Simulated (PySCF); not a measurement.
**17O chemical shifts**

- GFN2-xTB geometry
- σ from GIAO-PBE0/pcSseg-1
- code: PySCF 2.14.0 with density-fitted response routines
- one computed conformer, non-relativistic, no solvent, averaged over atoms made equivalent by symmetry, fast rotation or ring inversion

Shieldings were converted by a linear fit to measured shifts: 17O (scatter 10.7 ppm rms, 12.2 ppm with the 3 outliers that the fit left out vs liquid water, solution or neat liquid). Occasional misses reach two or three times the rms, and more in compound classes unlike the fitted ones.

(1) Give the 17O shifts of `[SiH3]CP1CCOCC1`, `C[C@@H](OC=O)C(=O)OC1CC1`, `CCOC(=O)C(=O)OC1CC1`, `O=[P@@H]1CCCC[C@@H]1[SiH3]`.

(2) Order these by 17O shift, lowest first.
A. O=C(c1ccccc1)C(F)(F)F
B. C[Si@H]1CC[P@H](=O)CC1
C. OC[C@@H]1C[C@H]2CC[C@@H]1C2

Results:

(1) 
```tsv
compound	environment	δ (ppm)
[SiH3]CP1CCOCC1	ether oxygen	8.6
[CH3:1][C@@H:2]([O:3][CH:4]=[O:5])[C:6](=[O:7])[O:8][CH:9]1[CH2:10][CH2:11]1	O5: ester carbonyl oxygen	367.7
[CH3:1][C@@H:2]([O:3][CH:4]=[O:5])[C:6](=[O:7])[O:8][CH:9]1[CH2:10][CH2:11]1	O7: ester carbonyl oxygen	326.7
[CH3:1][C@@H:2]([O:3][CH:4]=[O:5])[C:6](=[O:7])[O:8][CH:9]1[CH2:10][CH2:11]1	O3: ester alkoxy oxygen	168.8
[CH3:1][C@@H:2]([O:3][CH:4]=[O:5])[C:6](=[O:7])[O:8][CH:9]1[CH2:10][CH2:11]1	O8: ester alkoxy oxygen	159.7
[CH3:1][CH2:2][O:3][C:4](=[O:5])[C:6](=[O:7])[O:8][CH:9]1[CH2:10][CH2:11]1	O5: ester carbonyl oxygen	353.4
[CH3:1][CH2:2][O:3][C:4](=[O:5])[C:6](=[O:7])[O:8][CH:9]1[CH2:10][CH2:11]1	O7: ester carbonyl oxygen	346.4
[CH3:1][CH2:2][O:3][C:4](=[O:5])[C:6](=[O:7])[O:8][CH:9]1[CH2:10][CH2:11]1	O8: ester alkoxy oxygen	163.6
[CH3:1][CH2:2][O:3][C:4](=[O:5])[C:6](=[O:7])[O:8][CH:9]1[CH2:10][CH2:11]1	O3: ester alkoxy oxygen	161.2
O=[P@@H]1CCCC[C@@H]1[SiH3]	P=O oxygen	54.9
```

(2) C (-17.9 ppm, alcohol oxygen), B (55.5 ppm, P=O oxygen), A (528.1 ppm, ketone oxygen).

Timing: 7 timed runs behind this (PBE0/pcSseg-1 NMR shielding; inputs of 17 to 23 atoms) took 39 s to 3.2 min of wall time each (median 42 s), on one thread of Arm Neoverse V1 (where recorded). Some hosts were shared with other jobs, which can slow a run.
